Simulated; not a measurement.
Harmonic frequencies (cm⁻¹) at PBE0-D4/def2-TZVP from the program: 108, 132, 141, 181, 248, 323, 430, 474, 532, 590, 677, 692, 754, 879, 916, 942, 959, 962, 1135, 1163, 1238, 1351, 1443, 1471, 1496, 1987, 2175, 2180, 2204, 2984, 3010, 3025, 3103.

Q: Which molecule is it?
A. `C[N]1[AlH][CH]1[SiH3]`
B. `NC(S)[SiH2]Cl`
C. `FB1[SiH2]BCS1`
D. `C[N]1[SiH2][Al]1[CH3]`

A: A.

Wall-clock times of runs on species here: PBE0-D4/def2-TZVP vibrational analysis (4 runs), 2.5 to 4.5 min each. They ran on 4 threads of Arm Neoverse V1 or Intel Xeon Platinum 8488C (where recorded). Some shared hosts; development build.
